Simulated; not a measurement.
## Energy profile

The step: CH₅FGaN ([CH3][Ga]([NH2])[F]) + H₂ → CH₆GaN ([CH3][GaH][NH2]) + HF; bonds formed: Ga1–H6, F2–H5; bonds broken: Ga1–F2, H5–H6 (atoms numbered as in the saddle structure below).

```
11
angstrom
Ga -0.0975 0.1622 -0.1292
F 1.2649 0.6823 -1.5684
C 0.7826 -0.7181 1.3654
N -1.7147 -0.1603 -0.8940
H 0.8048 1.5669 -0.9465
H 0.1837 1.9209 -0.2125
H 1.8628 -0.5999 1.2745
H 0.4640 -0.2751 2.3109
H 0.5450 -1.7828 1.3878
H -2.1380 -1.0708 -0.8189
H -1.9576 0.2746 -1.7691
```

Electronic energies by CCSD(T) at an estimated basis limit (MP2 extrapolated from triple and quadruple zeta, plus CCSD(T) − MP2 in triple zeta), on PBE0-D4/def2-TZVP structures; CH₇FGaN, singlet; no counterpoise correction. Basis: def2-TZVPP and def2-QZVPP; cores frozen in the correlated methods. Filled d shells of the heavier atoms are correlated. The def2 sets are not built for correlating such inner shells, so the correlated values are less sure here. Extrapolation: Hartree–Fock as exp(−7.88 √X), correlation as X^−2.97.

Give the profile in eV, counted from the separated reactants. (Judge from chemistry; the value comes from the calculation.)

By the calculation:
| point | eV |
| --- | --- |
| separated: CH₅FGaN (linked as [CH3][Ga]([NH2])[F]; Ga1, F2, C3, N4, H7, H8, H9, H10, H11; singlet) + H₂ (H5, H6; singlet) | 0.000 |
| start structure | -0.047 |
| saddle | 1.227 |
| end structure | 0.658 |
| separated: CH₆GaN (linked as [CH3][GaH][NH2]; Ga1, C3, N4, H6, H7, H8, H9, H10, H11; singlet) + HF (F2, H5; singlet) | 0.804 |

T1 diagnostic: at most 0.013.

For scale, one of the runs: CCSD(T)/def2-TZVPP, 239 basis functions, launched by `dft run in.yaml --threads 8 --pin off --events-out ev --progress --plain --max-ram 19148MiB`. Hardware: 8 CPU threads of an Intel Xeon Platinum 8488C, shared host. Wall time 45 s; peak host memory 4.8 GiB.
